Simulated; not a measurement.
Md V, 97 electrons, occupied as [Rn] 5f9 6f2 (not the ground configuration). All-electron calculation, Dirac Kohn-Sham, PBEsol, spin-unpolarised, spherical densities, finite nucleus; open shells are shared between the two j in proportion to 2j + 1; Fermi nuclear charge, rms radius 5.89 fm (estimated from 0.836 A^(1/3) + 0.57 fm). Program: a radial shooting solver on a logarithmic mesh with Libxc functionals.

X-ray form factor f0, the Fourier transform of the density (f0(0) = 97):

sin(theta)/lambda (1/angstrom)  f0 (electrons)
0.05                                    95.886
0.1                                     93.022
0.15                                    89.271
0.2                                     85.154
0.25                                    80.859
0.3                                     76.511
0.4                                     68.246
0.5                                     61.165
0.6                                     55.332
0.8                                     46.383
1                                       39.742
1.25                                    33.414
1.5                                     28.383
2                                       20.772

Timing: the calculation behind this took 0.2 s of wall time on one thread (processor not recorded).
